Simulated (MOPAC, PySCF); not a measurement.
CH$_{3}$BO$_{2}$, SMILES `COB=O` (C–O–B–O torsion 179°), neutral singlet in the gas phase. 

Cartesian coordinates (Å):
```xyz
7

C     -0.8937     0.0606     0.0198
O      0.3015    -0.6881    -0.2649
B      1.5205    -0.2307    -0.0833
O      2.6610     0.1570     0.0717
H     -0.9397     0.9484    -0.6105
H     -1.7314    -0.5937    -0.2038
H     -0.9183     0.3466     1.0710
```
Charge 0, multiplicity 1.

All levels are single points at this geometry (B3LYP-D3(BJ)/def2-TZVP); Pople sets use spherical d functions. Orbital energies aren't observables, and empty levels follow the basis.

PM6 in MOPAC gives HOMO (eV) = -11.55.

Task: Estimate the HOMO (eV) from each of these levels: PBE-D3(BJ)/def2-TZVP in PySCF; TPSSh-D3(BJ)/def2-TZVP in PySCF; B3LYP/6-311+G** in PySCF; B3LYP/6-31G* in PySCF; M06-2X/6-31G* in PySCF; SVWN5/6-31G* in PySCF; HF/3-21G in PySCF; HF/STO-3G in PySCF.

Result: 
```json
[
 {"level": "PBE-D3(BJ)/def2-TZVP in PySCF", "HOMO (eV)": "-7.37"},
 {"level": "TPSSh-D3(BJ)/def2-TZVP in PySCF", "HOMO (eV)": "-8.05"},
 {"level": "B3LYP/6-311+G** in PySCF", "HOMO (eV)": "-8.74"},
 {"level": "B3LYP/6-31G* in PySCF", "HOMO (eV)": "-8.26"},
 {"level": "M06-2X/6-31G* in PySCF", "HOMO (eV)": "-10.17"},
 {"level": "SVWN5/6-31G* in PySCF", "HOMO (eV)": "-7.11"},
 {"level": "HF/3-21G in PySCF", "HOMO (eV)": "-12.42"},
 {"level": "HF/STO-3G in PySCF", "HOMO (eV)": "-9.29"}
]
```
